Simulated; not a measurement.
Computed with an electronic-structure code on PBE0-D4/def2-TZVP structures; ΔE is electronic, products minus reactants. CCSD(T)/CBS adds triple-zeta CCSD(T) − MP2 to the extrapolated MP2 energy (def2 sets, frozen cores). This one scheme is used for every species. Functionals use def2-TZVPP. HSE06 is defined as in plane-wave codes. For As, Se outer-core shells are correlated without core-valence functions, which leaves a few kJ/mol of doubt a bond. Scalar relativity is left out up to krypton.

Consider the ligand exchange at the Se–C bond: `C#C[Se]C` + `[AsH3]` → `C[Se][AsH2]` + `C#C`.

`C#C[Se]C`:

```xyz
8

C    -0.235   -1.489    1.803
C    -0.372   -1.153    0.654
Se   -0.613   -0.709   -1.095
C     0.225    1.049   -1.038
H    -0.112   -1.784    2.818
H    -0.313    1.689   -0.343
H     1.268    0.948   -0.749
H     0.152    1.448   -2.049
```

`[AsH3]`:

```xyz
4

As   -0.131    0.048   -0.620
H     1.208    0.428   -0.004
H    -0.900    0.783    0.468
H    -0.178   -1.259    0.156
```

`C[Se][AsH2]`:

```xyz
8

C    -0.586   -1.363   -0.198
Se   -0.882    0.540   -0.518
As    1.122    1.295    0.499
H    -1.453   -1.875   -0.614
H     0.314   -1.700   -0.708
H    -0.522   -1.565    0.869
H     1.526    2.242   -0.623
H     0.481    2.426    1.292
```

`C#C`:

Cartesian coordinates in Å:
```
C 0.139 0.305 -0.495
C -0.139 -0.305 0.495
H 0.387 0.849 -1.377
H -0.387 -0.849 1.377
```

```tsv
level	ΔE (kJ/mol)
BLYP-D4	-61.1
HSE06-D4	-60.3
BHLYP-D4	-66.5
r2SCAN	-58.1
r2SCAN0	-60.8
HF/def2-TZVPP	-66.6
HF/def2-QZVPP	-66.6
HF/CBS(def2)	-66.6
```

Question: What does CCSD(T)/CBS give? (Estimate.)

Answer: The calculation gave: -64.0 kJ/mol. The listed levels differ from it by 2.9, 3.7, -2.5, 5.9, 3.2, -2.6, -2.6, -2.6 kJ/mol.

Largest T1 diagnostic among the species: 0.013.

From BLYP to BHLYP (50 % exact exchange), in def2-TZVPP and without D4, ΔE moves by −4.2 kJ/mol. In def2-TZVPP, CCSD(T) changes the Hartree–Fock value by +9.9 kJ/mol (the triples alone add +1.4 kJ/mol) and MP2 changes it by +10.7 kJ/mol.

CCSD(T)/CBS has its own doubt, a few kJ/mol and more with outer-core shells, so smaller differences from it don't rank the levels.

Wall times of runs on species here (4 to 8 atoms): BLYP-D4/def2-TZVPP single point (4 runs), 0.3 to 2.4 s each on 2 to 4 threads; BHLYP-D4/def2-TZVPP single point (4 runs), 0.35 to 3.7 s each on 2 to 4 threads; PBE0-D4/def2-TZVP relaxation (4 runs), 1.4 to 36 s each on 2 to 4 threads; MP2/def2-QZVPP single point (2 runs), 15 to 25 s each on 2 to 4 threads; PBE0-D4/def2-TZVP vibrational analysis (4 runs), 4.7 s to 2.3 min each on 2 to 4 threads; CCSD(T)/def2-QZVPP single point (2 runs), 10 s to 2.5 min each on 2 threads. They ran on Arm Neoverse V1 or Intel Xeon Platinum 8488C (where recorded). Some hosts were shared, and the program was a development build.
